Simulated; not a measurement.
`[AlH2][O][SiH2]Br` + `FC[SiH3]` → `FC[SiH2]Br` + `[AlH2][O][SiH3]`  (redistribution)

Gas-phase electronic energies from the program, PBE0-D4/def2-TZVP geometries. CCSD(T)/CBS adds triple-zeta CCSD(T) − MP2 to the extrapolated MP2 energy (def2 sets, frozen cores). DFT in def2-TZVPP. For Br outer-core shells are correlated without core-valence functions, which leaves a few kJ/mol of doubt a bond. Scalar relativity is left out up to krypton. Each species was taken in one conformer, which may not be the lowest.

(1) Is it downhill or uphill in electronic energy at CCSD(T)/CBS, and by how much? (Estimate.)

(2) What do these levels give: r2SCAN, PBE0, MP2/def2-TZVPP, CCSD(T)/def2-TZVPP, HF/CBS(def2), MP2/CBS(def2)? (Best estimate.)

Largest T1 diagnostic among the species: 0.012.

Answers

(1) The calculation gave: Uphill: ΔE = +2.8 kcal/mol.

(2) The calculation gave: r2SCAN 2.9, PBE0 2.8, MP2/def2-TZVPP 2.5, CCSD(T)/def2-TZVPP 2.7, HF/CBS(def2) 2.5, MP2/CBS(def2) 2.6 kcal/mol.

Wall times of runs on species here: PBE0-D4/def2-TZVP vibrational analysis (3 runs), 22 to 93 s each. They ran on 2 to 4 threads of various Arm Neoverse and Intel Xeon processors. Shared hosts; development build.
